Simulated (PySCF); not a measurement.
Structure problem from calculated spectra and properties.

Formula: C3H10BNO2Si2.

* NMR, other nuclei: isotropic shieldings of nuclei other than C and H, by class: 100 (1 B), 223 (1 N), 41 (2 O), 399 (2 Si) ppm [GIAO PBE0/pcSseg-1]
* UV, first state: lowest singlet excitation: 4.28 eV (290 nm, f = 0.058) [TDDFT wB97X-D/def2-SVPD]
* 13C NMR: chemical shifts (computed TMS as zero) by class: 182.1 (2 C), 106.4 (1 C) ppm [GIAO PBE0/pcSseg-1]
* Valence photoelectron: vertical ionisation energy: 8.94 eV [ΔSCF wB97X-D/def2-SVPD]
* Polarisability: 115.6 au [wB97X-D/def2-SVPD]
* 1H NMR: chemical shifts (computed TMS as zero) by class: 7.93 (2 H), 5.62 (1 H), 4.57 (6 H), 4.14 (1 H) ppm [GIAO PBE0/pcSseg-1]
* Dipole: 4.60 D [wB97X-D/def2-SVPD]
* Triplet: lowest triplet excitation (Tamm–Dancoff): 3.01 eV [TDA wB97X-D/def2-SVPD]
* Rotational structure: rotational constants A, B, C: 1.978, 0.871, 0.788 GHz [PBE0-D3(BJ)/def2-SVP]

Electronic properties: PySCF, gas phase, density fitting. Levels stand in brackets. One conformer (not necessarily the lowest) at the PBE0-D3(BJ)/def2-SVP geometry, without solvent, vibrations or thermal averaging. NMR values are class means; diastereotopic atoms form classes of their own.

Task: Propose a structure and show how it fits.

Result: Numbering: `[SiH3:1][N:2]([SiH3:3])[B@H-:4]1[O:5][CH:6]=[CH:7][CH:8]=[O+:9]1`. 3 carbons fall into 2 classes; from least to most shielded: carbon bonded to C, O and H [C6/C8] (182.1 ppm, 2 C), alkene CH carbon [C7] (106.4 ppm). Hydrogen classes from least to most shielded: 2 H on 2 like atoms (carbon bonded to C, O and H), C6/C8 (7.93 ppm), 1 H on an alkene CH carbon, C7 (5.62 ppm), 6 H on 2 SiH3 silicons, Si1/Si3 (4.57 ppm, a mean of values up to 0.9 ppm apart in this geometry), 1 H on a four-coordinate boron, B4 (4.14 ppm). The other shieldings belong to: 100 ppm, four-coordinate boron [B4]; 223 ppm, nitrogen bridging silicon atoms [N2]; 41 ppm, oxygen bonded to B and C [O5/O9]; 399 ppm, SiH3 silicon [Si1/Si3]. S1 is mainly HOMO→LUMO (weight 0.91); the largest Löwdin shares of the orbital it empties are 0.50 on the nitrogen bridging silicon atoms, 0.11 on an SiH3 silicon, 0.09 on an SiH3 silicon and 0.06 on an Si–H hydrogen, of the orbital it fills 0.25 on each of 2 atoms of one kind (carbon bonded to C, O and H) and 0.15 on each of 2 atoms of one kind (oxygen bonded to B and C). By its constants the optimised geometry is an asymmetric top. Structure: `[SiH3]N([SiH3])[B@H-]1OC=CC=[O+]1`. Computed isomers that give other values at the same levels: `[SiH3]N([SiH3])C1=[O+][BH2-]OC=C1` (13C chemical shifts (computed TMS as zero) by class: 182.1 (1 C), 180.5 (1 C), 91.6 (1 C) ppm). The assignments are read from this structure; whether some other isomer fits the data as well wasn't checked. The mirror image fits equally.

Conformer computed: `[SiH3:1][N:2]([SiH3:3])[B@H-:4]1[O:5][CH:6]=[CH:7][CH:8]=[O+:9]1`: Si1–N2–B4–O5 -57°.

Wall time of the runs with 19 atoms in the input: PBE0/pcSseg-1 NMR shielding (2 runs), 54 s to 2 min each; PBE0-D3(BJ)/def2-SVP geometry optimisation, 7.4 min; TDDFT wB97X-D/def2-SVPD, 13 min. They ran on one thread of Arm Neoverse V1 or Intel Xeon at 2.5 GHz. This isn't a like-for-like benchmark. The hosts were shared with other jobs.
